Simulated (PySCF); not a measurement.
Molecule: `Clc1cccnc1`, C₅H₄ClN.

Geometry:
| atom | x (Å) | y (Å) | z (Å) |
| --- | --- | --- | --- |
| Cl1 | 2.872 | 0.916 | -0.090 |
| C2 | 1.257 | 0.304 | -0.043 |
| C3 | 0.168 | 1.170 | -0.018 |
| C4 | -1.107 | 0.612 | 0.021 |
| C5 | -1.229 | -0.777 | 0.032 |
| N6 | -0.184 | -1.600 | 0.007 |
| C7 | 1.034 | -1.076 | -0.030 |
| H8 | 0.323 | 2.251 | -0.028 |
| H9 | -1.994 | 1.248 | 0.042 |
| H10 | -2.219 | -1.245 | 0.062 |
| H11 | 1.887 | -1.764 | -0.050 |

Geometry PBE0-D3(BJ)/def2-SVP throughout; GIAO in PySCF, gas phase, one conformer, non-relativistic; equivalent atoms averaged; basis pcSseg-1.

For orientation, KT2 gives these absolute shieldings σ: Cl1 717.4, C7 39.2, C5 42.5, C2 48.5, C3 53.5, C4 63.8, H11 22.82, H10 22.96, H9 24.34 ppm.

A run gave: Cl1 711.5, C7 38.9, C5 41.7, C2 49.4, C3 53.2, C4 63.1, H11 22.58, H10 22.67, H9 24.08 ppm (absolute shieldings σ).

Q: Which functional was used in that run?
A. OPBE
B. LDA
C. PBE0
D. LC-wPBE

A: A. C5 tells them apart best: OPBE gives 41.7, LC-wPBE gives 29.2, PBE0 gives 31.5, LDA gives 25.2 ppm.

Wall times with 11 atoms in the input: PBE0/pcSseg-1 NMR shielding, 12 s; LDA/pcSseg-1 NMR shielding, 16 s; KT2/pcSseg-1 NMR shielding, 30 s; LC-wPBE/pcSseg-1 NMR shielding, 34 s; OPBE/pcSseg-1 NMR shielding, 36 s. They ran on one thread (processor not recorded). This isn't a like-for-like benchmark.
